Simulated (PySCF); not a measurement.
Substituent chemical shifts

Parent skeleton `[CH3:1][O:2][SiH:3]([CH3:4])[O:5][CH3:6]`; one hydrogen on atom 3 is replaced by X. Hydrogens on one atom are averaged.

PySCF calculation with geometry: GFN2-xTB and NMR shieldings at PBE0/pcSseg-1/GIAO; one conformer, averaged over atoms made equivalent by symmetry, fast rotation or ring inversion, in vacuum, non-relativistic.

Chemical shifts δ = σref − σ; TMS for $^{13}$C (σ = 186.93 ppm), $^{29}$Si (σ = 349.16 ppm), $^{1}$H (σ = 31.72 ppm); H2O for $^{17}$O (σ = 336.08 ppm), all at this level.

Q: Order these by the shift of Si3, most shielded first.
A. X = SSiH3
B. X = CHF2
C. X = COOCH3
D. X = CH2CN

A: C (-43.2 ppm), B (-26.4 ppm), D (-21.9 ppm), A (-9.0 ppm).

Q: Order these by the shift of O2/O5, most shielded first.
A. X = CH2F
B. X = CH2CN
C. X = Cl
D. X = C2H5
E. X = CHF2
F. X = SSiH3

A: D (22.6 ppm), A (26.0 ppm), E (27.6 ppm), B (33.9 ppm), C (44.8 ppm), F (46.5 ppm).

Experimental scales use liquid or dissolved standards, which lie at an offset from isolated H2O (liquid H2O: subtract about 36 ppm).

Cost: 7 timed runs behind this (PBE0/pcSseg-1 NMR shielding; inputs of 16 to 22 atoms) took 18 s to 2.5 min of wall time each (median 52 s), on one thread of various Arm Neoverse and Intel Xeon processors. The hosts were shared, so the times are rough.
